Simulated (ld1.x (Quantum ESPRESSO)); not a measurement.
**Logarithmic derivatives: thorium (Th), TM**

| Item | Value |
| --- | --- |
| Element | thorium |
| Generator | ld1.x (Quantum ESPRESSO) 7.5 |
| Type | norm-conserving Troullier–Martins (Kleinman–Bylander form) |
| Functional | PBE |
| Relativity | fully relativistic |
| Frozen core | [Xe] 4f14 5d10 6s2 |
| Valence charge | 10 |
| Reference configuration | 5f0 6p6 6d2 7s0 7p0 (charge +2) |
| Partial waves | 7s (bound, empty): rc 3.50 bohr; 6p (bound): rc 1.85 bohr; 5f (bound, empty): rc 1.25 bohr; 6d (bound): rc 2.80 bohr |
| Local potential | the d channel |
| Core correction | Bessel-smoothed model core, default radius (core density twice the valence density) |

Open shells are filled in proportion to 2j + 1 (rel_dist='average').

The phase is arctan(r·u′/u) with u = r·R(r), unwrapped; energies in Ry, scanned from -5 to 5 Ry. A pole is an energy at which the radial function vanishes at the test radius. The pseudo phase is shifted by a multiple of π to meet the all-electron one at the reference energy, and phase errors are pseudo minus all-electron; the curves can meet again beyond the range given. Levels narrower than the energy grid can be missing from the lists of poles.

| channel | radius (bohr) | reference energy (Ry) | poles, all-electron | poles, pseudo | unbroken range about the reference energy with phases within 0.05 rad | phase error 1 Ry above the reference energy (rad) |
| --- | --- | --- | --- | --- | --- | --- |
| s | 3.79 | -1.10 | -4.29, -0.09, 4.71 | -1.27, -0.06, 3.26 | -1.2 to 1.2 | +0.006 |
| p1/2 | 3.79 | -3.09 | -3.06, 0.65 | -3.06, 0.64 | below 2.3 | +0.000 |
| p3/2 | 3.79 | -2.51 | -2.45, 1.17 | -2.45, 0.97, 4.54 | below -0.7 | -0.002 |
| d3/2 | 3.79 | -1.12 | -0.81, 2.74 | -0.76, 2.62 | not even at the reference energy | +0.021 |
| d5/2 | 3.79 | -1.07 | -0.72, 2.88 | -0.76, 2.62 | not even at the reference energy | -0.021 |
| f5/2 | 3.79 | -1.24 | -1.20, 1.40 | -1.20, 1.63 | below -0.2 | +0.038 |
| f7/2 | 3.79 | -1.19 | -1.15, 1.43 | -1.15, 1.66 | below -0.2 | +0.042 |

Note: ghost state, extra bound levels that the all-electron valence spectrum of the same l lacks: s at -17.3 eV. A true bound ghost makes a file unfit for plane-wave use. The potential misses its own reference levels by up to 0.4 eV.

Phases in the d3/2 channel:

```
E (Ry)  all-electron  pseudo
 -5.00         1.438   1.438
 -4.48         1.428   1.428
 -3.96         1.416   1.416
 -3.44         1.399   1.399
 -2.92         1.375   1.375
 -2.40         1.335   1.335
 -1.88         1.245   1.247
 -1.36         0.604   0.705
 -0.84        -1.551  -1.516
 -0.32        -1.752  -1.733
  0.20        -1.969  -1.939
  0.72        -2.998  -2.889
  1.24        -4.343  -4.342
  1.76        -4.574  -4.581
  2.28        -4.663  -4.672
  2.80        -4.718  -4.730
  3.32        -4.765  -4.784
  3.84        -4.818  -4.857
  4.36        -4.904  -5.031
  4.88        -5.160  -6.393
```

Timing: the calculation behind this took 3.3 s (wall time) on one thread (processor not recorded).
